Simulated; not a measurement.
The numbers below are computed, except where a source is named.
Problem. Successive ionisation energies (eV) of one element, from differences of total energies of ions in their ground configurations, starting at charge 44: 2152.7, 2230.0, 2308.3, 2676.6, 2749.1, 2822.3, 2895.9, 2970.2, 3045.0, 3184.9, 3262.5, 3340.7, 3419.4, 3724.8, 3800.4, 3876.3, 3952.3, 4371.8, 4455.0, 4682.4, 4763.3, 7610.7. Level of theory: Dirac Kohn-Sham, BLYP, spin-unpolarised, spherical densities, finite nucleus; open shells fill j = l - 1/2 first; Fermi nuclear charge, rms radius 5.7436 fm (a radial shooting solver on a logarithmic mesh with Libxc functionals). Which element is it?

Solution. Neptunium (Z = 93). The first species listed is Np44+ in [Kr] 4d10 4f3, the last Np65+ in [Ar] 3d10.

Timing: 23 timed runs behind this took 0.07 to 0.13 s of wall time each (median 0.1 s), on one thread (processor not recorded).
